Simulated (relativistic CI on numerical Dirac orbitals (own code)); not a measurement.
Electric-dipole transitions in U⁵⁺

These numbers are calculated, not measured: Dirac-Coulomb-Breit CI, orbitals from a KLI potential per configuration, model QED, valence Slater integrals scaled by 0.85, P86 correlation energy added to each configuration (own radial code, finite nucleus).

Configurations in the expansion (outside the closed core [Xe] 4f14 5d10): 5f 6s2 6p6, 6s2 6p6 6d, 6s2 6p6 7s, 5f 6s2 6p5 6d, 5f2 6s2 6p5, 6s2 6p6 5g, 6s2 6p6 7p, 5f 6s2 6p5 6f, 6s2 6p6 7d, 6s2 6p6 8s, 6s2 6p6 6f, 5f 6s2 6p5 7s, 5f 6s 6p6 6d, 6s2 6p6 8p, 5f 6s2 6p5 6g, 6s2 6p6 7f, 5f 6s2 6p5 7p, 6s2 6p6 9s, 6s2 6p6 6g, 6s 6p6 6d2, 6s2 6p6 10s, 5f2 6s 6p6, 5f 6s 6p6 6f, 5f3 6p6, 5f3 6p5 6d, 5f4 6p5, 5f 6p6 6d2, 6p6 6d3, 6p6 6d2 7s, 5f 6p5 6d3, 5f2 6p5 6d2, 6p6 5g 6d2, 6p6 6d2 7p. Double excitations out of closed p, d and f shells are left out; levels of such configurations are missing from the list, as are those of other unlisted configurations, and high levels can miss mixing partners. These lack a partner that the ground configuration has and come out too high: 5f 6s2 6p5 6f, 6s2 6p6 7d, 6s2 6p6 8s, 6s2 6p6 6f, 5f 6s2 6p5 7s.

| λ vac (Å) | Lower | Upper | A (s⁻¹) | gf | Branching (%) |
| --- | --- | --- | --- | --- | --- |
| 251.37 | 5f 6s2 6p6 2F°_5/2 [1] | 6s2 6p6 6g 2G_7/2 [351] | 2.66e+10 | 2.02e+00 | 58.6 |
| 256.18 | 5f 6s2 6p6 2F°_7/2 [2] | 6s2 6p6 6g 2G_9/2 [350] | 2.64e+10 | 2.59e+00 | 55.3 |
| 286.67 | 5f 6s2 6p6 2F°_5/2 [1] | 6s2 6p6 5g 2G_7/2 [265] | 3.10e+10 | 3.06e+00 | 91.6 |
| 291.58 | 5f 6s2 6p6 2F°_7/2 [2] | 6s2 6p6 5g 2G_9/2 [269] | 5.81e+10 | 7.40e+00 | 94.1 |
| 311.38 | 5f 6s2 6p6 2F°_5/2 [1] | 5f 6s2 6p5 6d 2D_3/2 [235] | 1.04e+11 | 6.05e+00 | 98.3 |
| 312.79 | 5f 6s2 6p6 2F°_7/2 [2] | 5f 6s2 6p5 6d 2D_5/2 [242] | 1.49e+11 | 1.31e+01 | 95.9 |
| 315.78 | 5f 6s2 6p6 2F°_5/2 [1] | 5f 6s2 6p5 6d 2F_5/2 [224] | 1.32e+11 | 1.19e+01 | 95.4 |
| 317.99 | 5f 6s2 6p6 2F°_5/2 [1] | 5f 6s2 6p5 6d 2D_3/2 [221] | 5.13e+10 | 3.11e+00 | 97.6 |
| 318.64 | 5f 6s2 6p6 2F°_7/2 [2] | 5f 6s2 6p5 6d 2G_9/2 [233] | 7.16e+10 | 1.09e+01 | 97.8 |
| 318.86 | 5f 6s2 6p6 2F°_5/2 [1] | 5f 6s2 6p5 6d 2G_7/2 [219] | 1.15e+11 | 1.41e+01 | 98.5 |
| 319.43 | 5f 6s2 6p6 2F°_7/2 [2] | 5f 6s2 6p5 6d 2F_7/2 [230] | 1.42e+11 | 1.74e+01 | 98.8 |
| 331.23 | 5f 6s2 6p6 2F°_7/2 [2] | 5f 6s2 6p5 6d 2G_9/2 [211] | 2.67e+10 | 4.40e+00 | 96.8 |
| 368.01 | 5f2 6s2 6p5 2K°_15/2 [31] | 5f2 6s 6p6 2I_13/2 [390] | 3.78e+10 | 1.08e+01 | 59.2 |
| 374.84 | 5f2 6s2 6p5 4I°_15/2 [17] | 5f2 6s 6p6 4H_13/2 [317] | 3.58e+10 | 1.06e+01 | 57.2 |
| 376.81 | 5f2 6s2 6p5 4I°_13/2 [12] | 5f2 6s 6p6 4H_11/2 [297] | 3.19e+10 | 8.15e+00 | 51.7 |
| 378.31 | 5f2 6s2 6p5 4I°_11/2 [8] | 5f2 6s 6p6 4H_9/2 [284] | 2.57e+10 | 5.50e+00 | 42.2 |
| 385.28 | 5f 6s2 6p6 2F°_7/2 [2] | 5f 6s2 6p5 7s 2F_7/2 [165] | 1.46e+10 | 2.60e+00 | 99.4 |
| 388.59 | 5f 6s2 6p6 2F°_7/2 [2] | 5f 6s2 6p5 7s 4F_9/2 [163] | 1.05e+10 | 2.39e+00 | 99.0 |
| 389.02 | 5f 6s2 6p6 2F°_5/2 [1] | 5f 6s2 6p5 7s 2F_5/2 [160] | 1.70e+10 | 2.31e+00 | 85.0 |
| 391.70 | 5f 6s2 6p6 2F°_5/2 [1] | 5f 6s2 6p5 7s 4F_7/2 [158] | 1.33e+10 | 2.44e+00 | 92.0 |
| 397.80 | 5f 6s2 6p6 2F°_5/2 [1] | 5f 6s2 6p5 7s 2D_3/2 [155] | 3.80e+10 | 3.61e+00 | 98.6 |
| 397.96 | 5f 6s2 6p6 2F°_5/2 [1] | 5f 6s2 6p5 7s 4G_7/2 [154] | 1.15e+10 | 2.19e+00 | 97.6 |
| 400.67 | 5f 6s2 6p6 2F°_7/2 [2] | 5f 6s2 6p5 7s 2G_9/2 [159] | 1.83e+10 | 4.40e+00 | 99.4 |
| 412.98 | 5f 6s2 6p6 2F°_7/2 [2] | 5f 6s2 6p5 7s 4D_5/2 [153] | 1.95e+10 | 2.99e+00 | 89.8 |
| 421.00 | 5f 6s2 6p6 2F°_7/2 [2] | 5f 6s2 6p5 6d 2G_9/2 [150] | 2.26e+10 | 6.00e+00 | 96.1 |
| 421.28 | 5f 6s2 6p6 2F°_7/2 [2] | 5f 6s2 6p5 6d 2F_7/2 [149] | 2.97e+10 | 6.33e+00 | 91.1 |
| 421.58 | 5f 6s2 6p6 2F°_5/2 [1] | 5f 6s2 6p5 6d 2F_5/2 [145] | 2.85e+10 | 4.55e+00 | 95.1 |
| 422.51 | 5f 6s2 6p6 2F°_5/2 [1] | 5f 6s2 6p5 6d 2G_7/2 [144] | 2.24e+10 | 4.79e+00 | 85.4 |
| 514.51 | 6s2 6p6 6d 2D_3/2 [3] | 6s2 6p6 6f 2F°_5/2 [168] | 1.87e+10 | 4.46e+00 | 93.2 |
| 535.42 | 6s2 6p6 6d 2D_5/2 [4] | 6s2 6p6 6f 2F°_7/2 [169] | 1.95e+10 | 6.71e+00 | 99.8 |

Terms are leading LS components. Brackets give the number of a level in order of energy, since labels repeat. The list gives strong lines, with weight on those to low levels, without lines whose two gauges differ by over a factor of 2.5, among the lowest 400 of 7661 levels, so that lines to higher ones, which can be the strongest, are missing. Levels whose partners in the same complex of configurations lie outside the list can be far off, and so can their lines. Rates are taken at the computed energies, electric ones in the length gauge.

At this charge configurations can still be misplaced by up to about 7 % of their energy. Levels and lines within the n = 5 or 6 shells can be off by up to 10 % or somewhat more, and those that change n by about 2 %, since core polarisation is missing. 6 of the 6 excited levels that our extract of the measured tables holds in this range could be paired (the sources list more); they are missed by 2186 cm⁻¹ on average and 3621 at most, and levels without a partner can miss by more. Levels that differ in their count of f electrons can be misplaced by several ten thousand cm⁻¹, since the correlation energy of f electrons is missing or only estimated; rates across such gaps can be off by orders of magnitude.

LS names give the leading component of a level, which can be under half, so a name can repeat, a term be missing and a line seem to break the LS rules.

Cost: the run behind this took 26 s (wall time) on one thread of Arm Neoverse N1. The host was shared with other jobs, which can slow a run.
